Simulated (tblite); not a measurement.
C4H10B2.
Numbering: `[BH2:1][CH:2]([BH2:3])[CH2:4][CH:5]=[CH2:6]` (hydrogens: H7, H8 on B1; H9 on C2; H10, H11 on B3; H12, H13 on C4; H14 on C5; H15, H16 on C6)

Computed with GFN2-xTB (tblite), gas phase: L-BFGS steps from a force-field or distance-geometry start until the largest atomic force falls under 0.01 eV/Å.

Step 16: E = -437.1563 eV
```
atom  x, y, z in Å  |  force x, y, z in eV/Å
B1     -0.9538    0.8763    1.0286   -0.021   0.013  -0.010
C2     -0.5418    0.4781   -0.4401    0.006   0.064   0.078
B3     -1.9005    0.3992   -1.2313   -0.035  -0.052  -0.019
C4      0.1841   -0.8798   -0.5193   -0.020   0.014   0.015
C5      1.5055   -0.9577    0.1804    0.007   0.001  -0.002
C6      2.1031   -0.0023    0.8642   -0.036   0.040  -0.003
H7     -1.0098    2.0066    1.3423   -0.011  -0.090  -0.048
H8     -1.2538    0.0503    1.8060    0.068   0.058  -0.064
H9      0.0934    1.2558   -0.8673    0.072  -0.027  -0.067
H10    -2.5831   -0.5368   -1.1009   -0.049  -0.144   0.037
H11    -2.2504    1.2147   -1.9891    0.072   0.179   0.065
H12     0.3629   -1.1341   -1.5697   -0.035  -0.042  -0.022
H13    -0.4587   -1.6588   -0.1041   -0.030  -0.041  -0.016
H14     1.9806   -1.9260    0.0737    0.058  -0.002   0.009
H15     1.6516    0.9678    0.9839   -0.006   0.042   0.057
H16     3.0628   -0.1442    1.3338   -0.042  -0.016  -0.010
```

Step 17: E = -437.1603 eV
```
atom  x, y, z in Å  |  force x, y, z in eV/Å
B1     -0.9510    0.8749    1.0248   -0.013   0.002  -0.038
C2     -0.5394    0.4751   -0.4456    0.007  -0.014   0.078
B3     -1.9037    0.4038   -1.2302   -0.012  -0.052   0.001
C4      0.1869   -0.8873   -0.5180   -0.038   0.117   0.030
C5      1.5108   -0.9575    0.1818   -0.069   0.003  -0.024
C6      2.1006    0.0006    0.8696   -0.059   0.009  -0.041
H7     -1.0142    2.0083    1.3305   -0.012  -0.132  -0.030
H8     -1.2425    0.0429    1.8026    0.077   0.123  -0.089
H9      0.0947    1.2524   -0.8785    0.058  -0.065  -0.033
H10    -2.5929   -0.5285   -1.1096   -0.030  -0.161   0.048
H11    -2.2582    1.2313   -1.9717    0.075   0.194   0.051
H12     0.3641   -1.1466   -1.5674   -0.035  -0.043  -0.013
H13    -0.4575   -1.6631   -0.0969   -0.001  -0.016  -0.027
H14     1.9897   -1.9241    0.0724    0.063   0.023   0.020
H15     1.6443    0.9695    0.9908    0.013   0.000   0.056
H16     3.0607   -0.1428    1.3365   -0.025   0.012   0.011
```

Step 18: E = -437.1654 eV
```
atom  x, y, z in Å  |  force x, y, z in eV/Å
B1     -0.9476    0.8732    1.0190    0.008  -0.012  -0.078
C2     -0.5362    0.4714   -0.4513   -0.006  -0.107   0.021
B3     -1.9080    0.4085   -1.2288    0.003  -0.032   0.018
C4      0.1896   -0.8957   -0.5162   -0.049   0.181   0.029
C5      1.5163   -0.9569    0.1832   -0.138   0.009  -0.041
C6      2.0962    0.0045    0.8759   -0.070  -0.032  -0.074
H7     -1.0202    2.0083    1.3147   -0.017  -0.136   0.002
H8     -1.2263    0.0354    1.7965    0.072   0.166  -0.088
H9      0.0974    1.2464   -0.8937    0.028  -0.108   0.017
H10    -2.6058   -0.5209   -1.1201    0.019  -0.137   0.047
H11    -2.2663    1.2563   -1.9475    0.083   0.159   0.063
H12     0.3647   -1.1634   -1.5645   -0.036  -0.030   0.010
H13    -0.4561   -1.6686   -0.0883    0.033   0.022  -0.037
H14     2.0026   -1.9207    0.0712    0.052   0.063   0.030
H15     1.6350    0.9719    1.0010    0.029  -0.050   0.049
H16     3.0571   -0.1408    1.3399   -0.012   0.045   0.031
```

Problem. Estimate the geometry and energy of step 19. (The exact step hangs on the optimiser's Hessian estimate; all steps are aligned on step 18, rigid shifts and turns removed.)

Solution. E = -437.1713 eV, largest force 0.194 eV/Å
```
atom  x, y, z in Å  |  force x, y, z in eV/Å
B1     -0.9434    0.8714    1.0109    0.035  -0.022  -0.118
C2     -0.5325    0.4661   -0.4570   -0.033  -0.174  -0.080
B3     -1.9130    0.4131   -1.2268    0.002   0.005   0.027
C4      0.1915   -0.9032   -0.5142   -0.049   0.164   0.006
C5      1.5202   -0.9561    0.1843   -0.164   0.015  -0.044
C6      2.0901    0.0086    0.8819   -0.056  -0.064  -0.083
H7     -1.0274    2.0058    1.2966   -0.023  -0.093   0.039
H8     -1.2066    0.0299    1.7877    0.051   0.168  -0.051
H9      0.1008    1.2371   -0.9112   -0.006  -0.139   0.070
H10    -2.6196   -0.5151   -1.1311    0.089  -0.073   0.034
H11    -2.2727    1.2875   -1.9175    0.091   0.075   0.096
H12     0.3641   -1.1828   -1.5609   -0.036  -0.002   0.035
H13    -0.4542   -1.6745   -0.0798    0.057   0.058  -0.038
H14     2.0182   -1.9152    0.0705    0.018   0.101   0.029
H15     1.6251    0.9743    1.0139    0.033  -0.091   0.035
H16     3.0519   -0.1380    1.3438   -0.009   0.073   0.042
```

The energy changes by -0.0059 eV. The first-order estimate −F·Δx gives -0.0081 eV and the mean of the old and new forces, exact on a quadratic surface, -0.0059 eV. The step makes an angle of 77° with the force vector and moves no atom by more than 0.044 Å.

What follows is the cost of the whole relaxation. The run took 1.5 s on one thread, Intel Xeon at 2.50 GHz (x86_64) (shared host).
